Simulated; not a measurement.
Gas-phase electronic energies from the program, PBE0-D4/def2-TZVP geometries. CBS: MP2 limit from def2 TZ/QZ plus the TZ coupled-cluster correction, frozen cores. This one scheme is used for every species. Functionals use def2-TZVPP. B3LYP here is the variant with VWN-RPA as its local correlation; programs differ in this. HSE06 is defined as in plane-wave codes. One conformer a species, not always the lowest.

Reaction (substitution at a C–C bond): `BCC(C)F` + `SS` → `CC(F)SS` + `BC`

```tsv
level	ΔE (kcal/mol)	difference from CCSD(T)/CBS
B3LYP-D4	-1.6	-1.2
r2SCAN0-D4	-1.0	-0.6
CAM-B3LYP-D4	-0.3	0.1
ωB97X-V	-0.3	0.1
ωB97M-V	-0.5	-0.1
B2PLYP	-0.8	-0.4
PBE-QIDH	-0.6	-0.2
revPBE	-2.1	-1.7
HSE06	-0.9	-0.5
LC-ωPBE	0.2	0.6
RPA@PBE/def2-TZVPP	0.9	1.3
CCSD/def2-SVP	2.0	2.4
CCSD(T)/def2-SVP	1.2	1.6
HF/def2-TZVPP	2.6	3.0
CCSD(T)/def2-TZVPP	0.1	0.5
SCS-MP2/def2-QZVPP	-0.4	0.0
CCSD(T)/CBS	-0.4	0
```

Largest T1 diagnostic among the species: 0.012.

Leaving LDA and LC-ωPBE aside and taking each functional with its dispersion term where it has one, the values, not all of them listed here, spread over 2.9 kcal/mol, from revPBE-D4 to BHLYP-D4. The D4 term adds −1.0 kcal/mol with B3LYP and −0.5 kcal/mol with PBE0; it sums over pairs of atoms, weighted by their polarisabilities, and B3LYP, whose exchange is more repulsive, gets the larger term.

CCSD(T)/CBS has its own doubt, a few kJ/mol and more with outer-core shells, so smaller differences from it don't rank the levels.

Wall-clock times of runs on species here (4 to 13 atoms): revPBE-D4/def2-TZVPP single point (4 runs), 0.55 to 2 s each; CCSD(T)/def2-SVP single point (4 runs), 0.2 to 7 s each; wB97M-V/def2-TZVPP single point (4 runs), 2.6 to 11 s each; PBE0-D4/def2-TZVP vibrational analysis (4 runs), 11 s to 2.8 min each. They ran on 2 to 4 threads of various AMD EPYC and Arm Neoverse processors (where recorded). Some hosts were shared, so the times are rough. The program was a development build.
